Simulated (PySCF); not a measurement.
GeH6Si2, neutral, multiplicity 1. Atoms are numbered in the order given.

```xyz
9

Ge     0.0000     0.0000     0.9402
Si    -1.7302     0.0075    -0.8188
H     -1.8859    -1.4531    -1.1326
H     -1.3660     0.7100    -2.0884
H     -3.0567     0.5195    -0.3583
Si     1.7302    -0.0075    -0.8188
H      1.8859     1.4531    -1.1326
H      1.3660    -0.7100    -2.0884
H      3.0567    -0.5195    -0.3583
```
Charge 0, spin multiplicity 1.

Geometry: B3LYP-D3(BJ)/def2-SVP. The structure was generated by enumeration; whether it is a known compound was not checked.

Level of theory: r2SCAN/def2-TZVPD (PySCF).

Mulliken values depend strongly on the basis, most of all with diffuse functions as here. ESP charges are fitted to the potential on shells at 1.4 to 2.0 van der Waals radii. Atomic charges (e):

```
atom  Mulliken  ESP fit  meta-Löwdin  IAO
----  --------  -------  -----------  ---
Ge1       0.04    -0.09         0.04  [?]
Si2       0.08     0.34         0.20  [?]
H3       -0.01    -0.07        -0.06  [?]
H4       -0.02    -0.11        -0.08  [?]
H5       -0.07    -0.11        -0.08  [?]
Si6       0.08     0.34         0.20  [?]
H7       -0.01    -0.07        -0.06  [?]
H8       -0.02    -0.11        -0.08  [?]
H9       -0.07    -0.11        -0.08  [?]
```

Task: Some entries are withheld; supply them. (An estimate is asked for; the answer gives what the named calculation found.)

Result: 
- Ge1, IAO: 0.05
- Si2, IAO: 0.27
- H3, IAO: -0.09
- H4, IAO: -0.10
- H5, IAO: -0.10
- Si6, IAO: 0.27
- H7, IAO: -0.09
- H8, IAO: -0.10
- H9, IAO: -0.10
